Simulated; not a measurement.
Excited configurations of the actinium ion Ac65+: one electron is placed in a higher orbital outside [Ar] 3d5. The ground configuration is [Ar] 3d6. Method: scalar-relativistic Kohn-Sham, r2SCAN, spin-polarised, spherical densities, finite nucleus; open shells are filled with parallel spins first (spin-orbit coupling, left out, can overturn this in heavy ions); meta-GGA in the generalised Kohn-Sham scheme; Fermi nuclear charge, rms radius 5.6697 fm; computed with a radial shooting solver on a logarithmic mesh with Libxc functionals. Excitation = E - E(ground); binding = E(ion) - E, where the ion is the core of charge +66; n* = 66/sqrt(2 binding) in atomic units. These energies are relativistic, and a one-electron ion of charge +66 with no core already has n* below n in this formula (scalar-relativistic equation, point nucleus: 4s 3.899, 4p 3.944, 4f 3.989, 5s 4.894, 5p 4.940, 5d 4.971, 5f 4.984, 6p 5.937, 6f 5.981, 7p 6.935, 7d 6.966). The quantum defect is therefore taken as that value minus n*, so that it holds no relativistic shift of the bare ion.

| outer orbital | excitation (eV) | binding (eV) | quantum defect | eigenvalue (eV) |
|---|---|---|---|---|
| 4s | 2787.6 | 4697.3 | 0.347 | -4668.3 |
| 4p | 3140.9 | 4344.0 | 0.251 | -4314.7 |
| 4f | 3648.6 | 3836.2 | 0.058 | -3795.3 |
| 5s | 4620.4 | 2864.4 | 0.345 | -2847.4 |
| 5p | 4793.9 | 2691.0 | 0.247 | -2674.6 |
| 5d | 4939.1 | 2545.7 | 0.146 | -2527.5 |
| 5f | 5037.8 | 2447.0 | 0.063 | -2426.4 |
| 6p | 5655.3 | 1829.6 | 0.245 | -1819.0 |
| 6f | 5792.0 | 1692.8 | 0.064 | -1680.1 |
| 7p | 6160.6 | 1324.2 | 0.245 | -1316.7 |
| 7d | 6211.3 | 1273.6 | 0.144 | -1265.5 |

The Delta-SCF ionisation energy is 7484.8 eV (NIST Atomic Spectra Database: 7430 eV, theoretical). Self-interaction in the functional shifts the binding energies and quantum defects, so they are the method's values and not measured ones. Open shells are spherical and high-spin; term and fine-structure splittings are not resolved. Spin-orbit splitting is averaged out at the scalar-relativistic level.

Run times: 13 timed runs behind this took 0.1 to 0.13 s of wall time each (median 0.12 s), on one thread (processor not recorded).
